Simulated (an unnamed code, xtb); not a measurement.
One start, two levels: F2H4O2Si2 (intended: SMILES O[Si](F)(F)O[SiH3]), torsions set: F3-Si2-O5-Si6 = 60 deg, H7-O1-Si2-F3 = -60 deg, Si2-O5-Si6-H8 = -60 deg.

```xyz
10

O     -1.5211    -0.0980    -1.2077
Si    -0.7182    -1.1371    -0.1028
F      0.5981    -1.8518    -0.8825
F     -1.7958    -2.3347     0.4028
O     -0.1810    -0.2094     1.2463
Si     0.8793     0.9970     0.6256
H     -0.8360     0.5680    -1.4679
H      2.0247     0.3736    -0.0567
H      1.3899     1.8051     1.7426
H      0.1602     1.8874    -0.2997
```
Charge 0, spin multiplicity 1.

With GFN2-xTB (xtb 6.7.1) the first stationary point (minimum) lies 33.3 kcal/mol below the start; the intended bonds are there; point group C1.

What does B3LYP (VWN5)/def2-TZVP, restricted in the unnamed code give from the same start?

The same connectivity: the first stationary point (very flat minimum (lowest mode 16 cm⁻¹; its symmetry is not resolved)) lies 29.6 kcal/mol below the start; the intended bonds are there; point group C1.
Bond lengths (Å): O1–Si2 1.616, O1–H7 0.960, Si2–F3 1.587, Si2–F4 1.580, Si2–O5 1.603, O5–Si6 1.648, Si6–H8 1.479, Si6–H9 1.479, Si6–H10 1.478; angles (°): Si2–O1–H7 120.2, O1–Si2–F3 111.0, O1–Si2–F4 106.4, O1–Si2–O5 112.9, F3–Si2–F4 106.9, F3–Si2–O5 108.6, F4–Si2–O5 110.8, Si2–O5–Si6 155.4, O5–Si6–H8 109.6, O5–Si6–H9 109.6, O5–Si6–H10 107.6, H8–Si6–H9 109.9, H8–Si6–H10 110.0, H9–Si6–H10 110.1. B3LYP (VWN5): Another start of this set ends 0.58 kcal/mol lower at this level (same bonds; that end against this one: another conformation, O–Si–O–Si torsions 5° against 169°; Cs). Bonds are judged by distance (1.2 times the sum of covalent radii, 1.32 for bridging hydrogen, 1.5 where pieces are held stiffly; atoms across a flat four-ring of two O, N, S or halogen bridges, and doubly bridged s-block atoms, are not joined).
